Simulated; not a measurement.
[Co(H2O)4(acac)]2+ (C5H15CoO6²⁺). The state is a singlet with charge 2. Geometry r2SCAN-D4/def2-SVP.

Cartesian coordinates in Å:
```
Co 0.062 1.226 0.206
O -0.888 1.620 -1.417
H -1.839 1.817 -1.336
H -0.781 1.004 -2.165
O 1.018 0.966 1.853
H 1.985 1.086 1.828
H 0.839 0.151 2.357
O 1.179 0.113 -0.720
C 1.001 -1.167 -0.845
C 2.079 -1.875 -1.597
C -0.092 -1.864 -0.312
C -1.123 -1.276 0.432
C -2.279 -2.081 0.928
O -1.175 -0.014 0.733
H 1.664 -2.705 -2.187
H 2.635 -1.184 -2.243
H 2.789 -2.312 -0.872
H -0.144 -2.940 -0.492
H -1.970 -3.110 1.159
H -3.040 -2.136 0.128
H -2.744 -1.612 1.804
O -1.104 2.547 1.098
H -0.699 3.174 1.724
H -1.831 2.118 1.588
O 1.366 2.645 -0.220
H 1.034 3.479 -0.600
H 2.058 2.332 -0.833
```

The 6-31G sets use Cartesian d functions. B3LYP takes the VWN-RPA correlation. HSE06 is defined as in plane-wave codes, on full-range PBE exchange. Single mean-field runs in def2-TZVP are fitted with def2-universal-jkfit. The restricted singlet is unstable towards broken spin symmetry in Hartree–Fock (as tested in another run); at PBE-D4/def2-SVP, PBE-D4/def2-TZVP, r2SCAN-D4/def2-TZVP, B3LYP-D4/6-31G and others this wasn't settled. The order of the spin states hangs on the level: the quintet lies 0.44 eV below the singlet at PBE0-D4/def2-TZVP, but 0.35 eV above it at PBE-D4/def2-TZVP.

Question: Estimate the orbital energies around the gap (eV) with PBE-D4/def2-SVP, PBE-D4/def2-TZVP, r2SCAN-D4/def2-TZVP, B3LYP-D4/6-31G, HSE06-D4/def2-TZVP.

Answer: 
| orbital | PBE-D4/def2-SVP | PBE-D4/def2-TZVP | r2SCAN-D4/def2-TZVP | B3LYP-D4/6-31G | HSE06-D4/def2-TZVP |
| --- | --- | --- | --- | --- | --- |
| HOMO−5 | -15.78 | -15.85 | -16.20 | -17.36 | -17.41 |
| HOMO−4 | -15.20 | -15.26 | -15.50 | -16.82 | -17.00 |
| HOMO−3 | -14.44 | -14.51 | -15.20 | -16.67 | -16.83 |
| HOMO−2 | -14.34 | -14.42 | -15.12 | -16.42 | -16.49 |
| HOMO−1 | -14.19 | -14.26 | -14.95 | -16.32 | -16.24 |
| HOMO | -13.45 | -13.50 | -13.77 | -14.47 | -14.30 |
| LUMO | -12.33 | -12.41 | -12.24 | -11.13 | -11.49 |
| LUMO+1 | -11.73 | -11.79 | -11.69 | -10.76 | -11.14 |
| LUMO+2 | -10.04 | -10.09 | -9.94 | -9.42 | -9.59 |
| LUMO+3 | -8.41 | -8.60 | -7.94 | -7.91 | -8.08 |
| LUMO+4 | -7.34 | -7.69 | -6.94 | -7.16 | -7.08 |
| LUMO+5 | -6.83 | -7.24 | -6.46 | -6.59 | -6.66 |

Time and hardware: 5 timed runs behind this (inputs of 27 atoms) took 20 to 43 s of wall time each (median 29 s), on one NVIDIA H100 GPU, with 2 threads of AMD EPYC 7R13. For example: r2SCAN-D4/def2-TZVP single point, 20 s; PBE-D4/def2-TZVP single point, 22 s; PBE-D4/def2-SVP single point, 29 s; B3LYP-D4/6-31G single point, 43 s. Launch command: `dft run in.yaml --threads 2 --pin off --events-out ev --progress --plain --max-ram 32768MiB --backend cuda --devices 0, --max-vram 18GiB`. This isn't a like-for-like benchmark. The hosts and some GPUs were shared, and the program was a development build.
